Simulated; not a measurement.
Reactions of C2H5AlCl2O, SMILES `CC[O][Al]([Cl])[Cl]`.

Isolated molecules relaxed with PBE0-D4/def2-TZVP; ΔE leaves out vibrations. CCSD(T)/CBS adds triple-zeta CCSD(T) − MP2 to the extrapolated MP2 energy (def2 sets, frozen cores). This one scheme is used for every species, atoms too. DFT in def2-TZVPP. No spin–orbit coupling; open shells (•) take unrestricted orbitals. Spin–orbit coupling would lower the free atoms: a little for Al, C, Cl, O. One conformer a species, not always the lowest. Close contacts that the SMILES don't draw, and that count in the energies: S···B 2.17 Å in `BC=S`; S···B 2.13 Å in `BC(C)=S`.

```csv
reaction,ωB97M-V (kcal/mol),PBE0-D4 (kcal/mol),PBE-D4 (kcal/mol),LDA (SPW92) (kcal/mol),CCSD(T)/CBS(def2) (kcal/mol)
`CC[O][Al]([Cl])[Cl]` → Al• + 2 C• + 2 Cl• + 5 H• + O•,1011.3,1007.9,1021.9,1142.9,1010.0
`CC[O][Al]([Cl])[Cl]` + HCl → `[Cl][Al]([Cl])[Cl]` + `CCO`,-5.0,-6.0,-5.6,-4.5,-4.8
`CC[O][Al]([Cl])[Cl]` → `[OH][Al]([Cl])[Cl]` + `C=C`,16.3,19.4,17.4,25.4,14.4
`CC[O][Al]([Cl])[Cl]` + H–F → `[F][Al]([Cl])[Cl]` + `CCO`,-10.0,-9.4,-9.8,-9.2,-9.4
`CC[O][Al]([Cl])[Cl]` + `BC=S` → `BC(C)=S` + `C[O][Al]([Cl])[Cl]`,-5.7,-7.0,-7.2,-7.5,-5.0
`CC[O][Al]([Cl])[Cl]` + H₂ → `C[O][Al]([Cl])[Cl]` + CH₄,-13.1,-13.2,-12.6,-11.4,-12.8
```

Largest T1 diagnostic: 0.021, for `BC=S`.

Wall times of runs on species here (2 to 11 atoms): PBE-D4/def2-TZVPP single point (13 runs), 0.1 to 2.9 s each; PBE0-D4/def2-TZVP vibrational analysis (13 runs), 0.15 s to 3.1 min each. They ran on 2 to 4 threads of various AMD EPYC, Arm Neoverse and Intel Xeon processors (where recorded). Some hosts were shared, so the times are rough. The program was a development build.
